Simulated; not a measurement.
Final energies of NbH3 in kcal/mol relative to the state "triplet", each level at its own relaxed geometry (unnamed code in def2-TZVP with def2 ECPs; open shells unrestricted; singlets unrestricted at r2SCANh, unrestricted at CAM-B3LYP). Saddle points were followed down their imaginary modes. These are local relaxations, not a global search.

A dagger marks a broken-symmetry M_S = 0 solution, which mixes the singlet with higher spin states; where it is the zero, the whole column rests on it.

The multiplicity alone is fixed; the levels may sit in different spatial states of the open shells.

The structure taken as zero, at CAM-B3LYP/def2-TZVP with def2 ECPs:

```xyz
4

Nb    -0.0056     0.0090     0.0124
H      1.7570     0.0104    -0.1881
H     -0.9258     1.5355    -0.1910
H     -0.8231    -1.5487    -0.2159
```
Charge 0, spin multiplicity 3.

| state | ends at CAM-B3LYP as | r2SCANh | CAM-B3LYP |
|---|---|---|---|
| singlet | bonds of the start, trigonal planar (C2v) | 7.4† | 6.2† |
| triplet | bonds of the start, slightly pyramidal (Cs; the planar form is a saddle point) | 0.0 | 0.0 |

Spin–orbit coupling is left out, which matters for heavy atoms.
singlet at CAM-B3LYP: With <S²> = 0.98, this M_S = 0 solution mixes singlet and triplet and is not a pure singlet.
